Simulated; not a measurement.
Results of a calculation; reference values are marked as such.
Bk+, 96 electrons, occupied as [Rn] 5f9 7s1 (the NIST ground configuration). Level of theory: Dirac Kohn-Sham, PBE, spin-unpolarised, spherical densities, finite nucleus; open shells are shared between the two j in proportion to 2j + 1; Fermi nuclear charge, rms radius 5.82 fm (estimated from 0.836 A^(1/3) + 0.57 fm) (a radial shooting solver on a logarithmic mesh with Libxc functionals).

Normalised radial functions P(r) = r R(r) (large component), r in bohr:

r	5d5/2	5f5/2
0.001338	0.0000	0.0000
0.001843	0.0001	0.0000
0.002538	0.0003	0.0000
0.003496	0.0007	0.0000
0.004775	0.0016	0.0000
0.006576	0.0039	0.0001
0.009056	0.0092	0.0002
0.01247	0.0211	0.0005
0.01718	0.0463	0.0014
0.02346	0.0943	0.0039
0.03231	0.1814	0.0109
0.0445	0.3129	0.0288
0.06128	0.4602	0.0699
0.08372	0.5244	0.1495
0.1153	0.3529	0.2815
0.1588	-0.1273	0.4339
0.2187	-0.6471	0.5013
0.3011	-0.6393	0.3375
0.4114	0.1047	-0.0874
0.5665	1.0333	-0.6203
0.7801	1.2910	-0.9465
1.074	0.8478	-0.9233
1.468	0.3368	-0.6870
2.021	0.0750	-0.4108
2.784	0.0085	-0.2036
3.833	0.0004	-0.0824
5.279	0.0000	-0.0251
7.212	0.0000	-0.0052
9.932	0.0000	-0.0006

5d5/2: eigenvalue -122.61 eV, 2 radial nodes at r = 0.148, 0.398 bohr, <r> = 0.802 bohr, 90 % of the charge inside 1.17 bohr. 5f5/2: eigenvalue -10.795 eV, 1 radial node at r = 0.390 bohr, <r> = 1.22 bohr, 90 % of the charge inside 1.98 bohr.

Timing: the calculation behind this needed 0.17 s of wall time on one thread (processor not recorded).
